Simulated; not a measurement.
Relaxation of CH₃B₂FO (8 atoms, charge 0, multiplicity 1), to a largest force component of 0.015 eV/Å in at most 40 steps.

Level of theory: RKS PBE0-D4/6-31G* in the program.

```xyz
8
Properties=species:S:1:pos:R:3
B -0.750 0.329 1.440
B 0.159 0.361 0.079
O 1.289 -0.109 -0.796
C 1.100 1.246 -0.840
F 0.590 1.761 -1.943
H -1.265 1.404 1.812
H -0.995 -0.633 2.004
H 1.975 1.746 -0.322
```

Where does it end, and by what steps?

The run converged. After 10 steps the energy has fallen by 1.461 eV; H6 moved furthest, 1.00 Å.

```
step  energy less start (eV)  largest force component (eV/Å)  accepted
   0                  0.0000                           4.974       yes
   1                 -0.7353                           2.236       yes
   2                 -1.0883                           0.876       yes
   3                 -1.2398                           0.465       yes
   4                 -1.3390                           0.451       yes
   5                 -1.4205                           0.399       yes
   6                 -1.4567                           0.166       yes
   7                 -1.4596                           0.082       yes
   8                 -1.4598                           0.089       yes
   9                 -1.4596                           0.107        no
  10                 -1.4607                           0.013       yes
```

```xyz
8
Properties=species:S:1:pos:R:3
B -0.800 0.338 1.434
B 0.221 0.528 0.154
O 0.689 -0.053 -0.983
C 1.226 1.249 -0.744
F 0.802 2.175 -1.636
H -1.919 0.765 1.408
H -0.427 -0.168 2.454
H 2.311 1.271 -0.652
```

Whether the end is a true minimum wasn't checked by a vibrational analysis.

Run time: 33 s on 1 thread of Intel(R) Xeon(R) 6975P-C (Granite Rapids) (shared host), peak memory 0.19 GiB.
